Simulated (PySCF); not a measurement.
Correlation energy of Br (bromine, neutral)

[Ar] 3d10 4s1 4p6, 2S determinant (an excited configuration). Computed with PySCF 2.14 in ANO-RCC-VTZP, with the spin-free X2C one-electron Hamiltonian (Gaussian nucleus). Frozen: [Ne]; 25 electrons correlated.

| level | correlation energy (mhartree) |
| --- | --- |
| CCSD | -345.87 |
| (T) | -38.96 |
| CCSD(T) | -384.83 |

Diagnostics: T1 = 0.012, D1 = 0.0467, largest double amplitude 0.231.

Is a single reference adequate?

Not fully. A double-excitation amplitude exceeds 0.15, a sign of near-degeneracy.
